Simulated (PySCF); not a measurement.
Compound: C₇H₁₀N (doublet state).
Z-matrix (Å and degrees, GFN2-xTB geometry), rows numbered from 1:
```
C 
C   1  1.3258
C   2  1.5025  1  121.64
C   2  1.4997  1  121.28  3   179.68
C   4  1.5653  2  112.87  1   128.77
C   5  1.4830  4  100.77  2   117.03
N   6  1.2319  5  118.85  4     2.52
C   7  1.4559  6  110.73  5     0.19
H   1  1.0767  2  122.18  3   178.98
H   1  1.0768  2  121.70  3    -1.17
H   3  1.0872  2  111.33  1   153.21
H   3  1.0874  2  110.61  1    31.68
H   3  1.0907  2  110.17  1   -87.10
H   4  1.0918  2  109.14  1     6.34
H   5  1.0899  4  112.35  2  -125.21
H   5  1.0881  4  112.93  2    -2.18
H   8  1.0913  4  112.11  2   124.27
H   8  1.0913  4  112.56  2     1.70
```

The hyperfine couplings belong to this conformer and change with its torsions.

The species is `C=C(C)[C@H]1C[C]=NC1` [radical].

Level of theory: UKS B3LYP, pcH-1 on C H N, non-relativistic, mean-field spin-orbit, GIAO (PySCF 2.14.0). Isolated species at its GFN2-xTB geometry (one conformer only). The geometry wasn't refined by DFT: couplings that depend on bond lengths, twists or pyramidal angles can differ widely from those at the functional's own minimum. The SCF solution wasn't tested for stability.

Where do the isotropic ENDOR lines of C6, C5, C8, C4, C1, N7, H17, H18, H15 and H16 fall at 1212.0 mT, to first order?

ν± = |νn ± a/2|, one line for each electron-spin manifold; νn = |g_N| × 7.62259 MHz/T × B.

```json
{"nuclei": "C6", "isotope": "13C", "g_N": "1.4048", "νn (MHz)": "12.98", "a_iso (MHz)": "503.82", "lower line (MHz)": "238.93", "upper line (MHz)": "264.89"}
{"nuclei": "C5", "isotope": "13C", "g_N": "1.4048", "νn (MHz)": "12.98", "a_iso (MHz)": "111.88", "lower line (MHz)": "42.96", "upper line (MHz)": "68.92"}
{"nuclei": "C8", "isotope": "13C", "g_N": "1.4048", "νn (MHz)": "12.98", "a_iso (MHz)": "111.05", "lower line (MHz)": "42.54", "upper line (MHz)": "68.50"}
{"nuclei": "C4", "isotope": "13C", "g_N": "1.4048", "νn (MHz)": "12.98", "a_iso (MHz)": "6.36", "lower line (MHz)": "9.80", "upper line (MHz)": "16.16"}
{"nuclei": "C1", "isotope": "13C", "g_N": "1.4048", "νn (MHz)": "12.98", "a_iso (MHz)": "3.80", "lower line (MHz)": "11.08", "upper line (MHz)": "14.88"}
{"nuclei": "N7", "isotope": "14N", "g_N": "0.4038", "νn (MHz)": "3.73", "a_iso (MHz)": "99.41", "lower line (MHz)": "45.98", "upper line (MHz)": "53.44"}
{"nuclei": "H17", "isotope": "1H", "g_N": "5.5857", "νn (MHz)": "51.60", "a_iso (MHz)": "-11.88", "lower line (MHz)": "45.66", "upper line (MHz)": "57.54"}
{"nuclei": "H18", "isotope": "1H", "g_N": "5.5857", "νn (MHz)": "51.60", "a_iso (MHz)": "-10.92", "lower line (MHz)": "46.15", "upper line (MHz)": "57.06"}
{"nuclei": "H15", "isotope": "1H", "g_N": "5.5857", "νn (MHz)": "51.60", "a_iso (MHz)": "-3.56", "lower line (MHz)": "49.82", "upper line (MHz)": "53.38"}
{"nuclei": "H16", "isotope": "1H", "g_N": "5.5857", "νn (MHz)": "51.60", "a_iso (MHz)": "-3.21", "lower line (MHz)": "50.00", "upper line (MHz)": "53.21"}
```

The rows for 13C, of low natural abundance, apply to labelled samples.

Which pairs are centred on the nuclear Larmor frequency, and which on half the coupling?

Centred on νn, since |a| < 2νn: C4, C1, H17, H18, H15 and H16. Centred on |a|/2 and split by 2νn: C6, C5, C8 and N7.

At what field would the lower line of N7 fall to zero frequency?

Where νn = |a|/2, that is B = 49.71 MHz/(0.4038 × 7.62259 MHz/T) = 16200 mT, as far as first order holds there.

Couplings of abundant isotopes left out: H9 (-2.0 MHz), H10 (-1.7 MHz), H11/H12/H13 (-1.0 MHz) and H14 (-1.0 MHz).

Largest spin populations (Mulliken): C6 (+0.79) and C8 (+0.09). No atom but C6 exceeds +0.15.

Time: 89 s of wall time (with the writing of density and orbital grids); peak memory 0.97 GiB. Hardware: Arm Neoverse V2, one thread, on a shared host.
